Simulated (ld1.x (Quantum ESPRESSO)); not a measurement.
# Varying the ultrasoft potential for U (Z = 92)

Base potential:

```
Element                 : uranium (U)
Generator               : ld1.x (Quantum ESPRESSO) 7.5
Type                    : ultrasoft
Functional              : LDA (PZ)
Relativity              : scalar-relativistic
Frozen core             : [Xe] 4f14 5d10
Valence charge          : 14
Reference configuration : 5f3 6s2 6p6 6d1 7s1 7p0 (charge +1)
Partial waves           : 6s (bound): rcut 2.20, rcutus 2.50 bohr; 7s (bound): rcut 2.20, rcutus 2.50 bohr; 6p (bound): rcut 2.80, rcutus 3.05 bohr; 7p (bound, empty): rcut 2.80, rcutus 3.05 bohr; 6d (bound): rcut 2.85, rcutus 3.40 bohr; 6d channel at 3.3 Ry: rcut 2.85, rcutus 3.40 bohr; 5f (bound): rcut 1.75, rcutus 1.90 bohr; 5f channel at 1.1 Ry: rcut 1.75, rcutus 1.90 bohr
Local potential         : all-electron potential smoothed inside 1.90 bohr (lloc = -1)
Core correction         : Bessel-smoothed model core inside 1.75 bohr
Augmentation charge     : PSQ, radius 1.25 bohr
```

Cutoffs, loose and tight: the cutoffs (Ry, on a coarse ladder) from which the occupation-weighted sum of valence levels, in a spherical-Bessel basis at the reference potential, stays within 10 and 1 mRy of its value at 400 Ry. They do not see the model core or the augmentation charge, which bear on the density cutoff. Test errors are all-electron minus pseudo excitation energies from the reference, over the configurations 5f3 6s2 6p6 6d1 7s2 7p0; 5f3 6s2 6p6 6d1 7s0 7p0; 5f3 6s2 6p6 6d0 7s0 7p0; 5f3 6s2 6p6 6d1 7s0 7p2; 5f3 6s2 6p6 6d1 7s0 7p1; 5f4 6s2 6p6 6d1 7s0 7p0; 5f2 6s2 6p6 6d1 7s2 7p0 (two spin-polarised tests are not counted in the largest error). A dash means not determined; rows that change the core or the reference have their own tests. The largest error is taken over the tests solved by every variant that gives reliable tests at all: 5f3 6s2 6p6 6d0 7s0 7p0; 5f3 6s2 6p6 6d1 7s0 7p0; 5f3 6s2 6p6 6d1 7s0 7p1; 5f3 6s2 6p6 6d1 7s0 7p2; 5f3 6s2 6p6 6d1 7s2 7p0.

A true bound ghost makes a file unfit for plane-wave use even where its test errors are small: the radial tests pick states by their node count and pass the ghost by.

Cutoffs are not given where the Bessel-basis levels miss the radial ones by over 6 mRy, ghosts where they miss by over 20 mRy; a channel whose overlap is not positive is not tested.

A file whose overlap is not positive is unfit for use, and its test errors describe a broken file.

```csv
change,outcome,"cutoff, loose","cutoff, tight",bound ghosts,largest test error (meV)
base,"generated, overlap not positive",–,–,not determined (overlap not positive),-4.8
local potential all-electron potential smoothed inside 2.25 bohr (lloc = -2),generated,35 Ry,55 Ry,none,-11
"all radii but the core radius scaled by about 1.25 (s 3.12, p 3.80, d 4.24, f 2.36 bohr, rcut 2.74/3.50/3.56/2.18); local potential all-electron potential smoothed inside 2.36 bohr (lloc = -1); augmentation PSQ, radius 1.56 bohr",failed: compute_chi: n is too large,–,–,–,–
"augmentation built from norm-conserving waves at rcut, not smoothed further",failed: chargeps: negative rho,–,–,–,–
fully relativistic,failed: compute_chi: n is too large,–,–,–,–
"waves 5f (bound): rcut 1.62, rcutus 1.72 bohr; 5f channel at 1.1 Ry: rcut 1.62, rcutus 1.72 bohr","generated, overlap not positive",–,–,not determined (overlap not positive),-4.8
"type PAW; local potential all-electron potential smoothed inside 1.45 bohr (lloc = -1); augmentation PSQ, inside the norm-conserving radii",failed: new_paw_hamiltonian: negative rho,–,–,–,–
"wave 5f channel at 1.1 Ry: rcut 1.75, rcutus 1.90 bohr becomes 5f channel at 3.31 Ry: rcut 1.75, rcutus 1.90 bohr","generated, overlap not positive",–,–,not determined (overlap not positive),-4.8
"waves 6p (bound): rcut 2.80, rcutus 4.16 bohr; 7p (bound): rcut 2.80, rcutus 4.16 bohr",failed: chargeps: negative rho,–,–,–,–
reference 5f3 6s2 6p6 6d1 7s2 7p0,"generated, overlap not positive",–,–,not determined (overlap not positive),-7.1 over the solved tests; test run stopped at test 6 of 9 (negative rho)
"waves 6d (bound): rcut 2.85, rcutus 4.94 bohr; 6d channel at 3.3 Ry: rcut 2.85, rcutus 4.94 bohr","generated, overlap not positive",–,–,"d (p not tested, overlap not positive)",test run stopped at test 1 of 9 (negative rho)
core correction Bessel-smoothed model core inside 1.74 bohr,"generated, overlap not positive",–,–,not determined (overlap not positive),-4.8
"waves 6s (bound): rcut 1.74, rcutus 1.84 bohr; 7s (bound): rcut 1.74, rcutus 1.84 bohr","generated, overlap not positive",–,–,not determined (overlap not positive),-4.7
```

Time and hardware: 13 timed runs behind this (5 unconverged or failed) lasted 0.77 to 6.3 s of wall time each (median 4.4 s), on one thread (processor not recorded).
